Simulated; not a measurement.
Question: Species: Cn0.7+. Configuration: [Hg] 5f14 6p5.3 6d10 7s2 (fractional occupations, a model configuration). Method: scalar-relativistic Kohn-Sham, SCAN, spin-unpolarised, spherical densities, finite nucleus; meta-GGA in the generalised Kohn-Sham scheme; Fermi nuclear charge, rms radius 6.07 fm (estimated from 0.836 A^(1/3) + 0.57 fm); computed with a radial shooting solver on a logarithmic mesh with Libxc functionals. Some entries of the table are withheld. Estimate them.

orbital,occ.,eigenvalue (eV),r(max) (bohr)
1s,2,(1),0.005268
2s,2,-39204.23,0.03428
2p,6,-29453.57,0.03183
3s,2,-10526.70,0.09926
3p,6,-7920.197,0.1078
3d,10,(2),0.08954
4s,2,-3017.273,0.2203
4p,6,-2173.005,0.2464
4d,10,-1566.327,0.2493
4f,14,-1004.319,0.2105
5s,2,-785.5632,0.4394
5p,6,-506.2447,0.5037
5d,10,-285.0128,0.5531
6s,2,(3),0.8735
5f,14,-82.8214,0.6110
6p,5.3,-70.1362,1.059
6d,10,-16.0709,1.373
7s,2,-16.0707,(4)

Answer: 
(1) 1s eigenvalue (eV): -192340.2
(2) 3d eigenvalue (eV): -6332.493
(3) 6s eigenvalue (eV): -144.4099
(4) 7s r(max) (bohr): 2.038

Time and hardware: the run behind this took 0.18 s of wall time on one thread (processor not recorded).
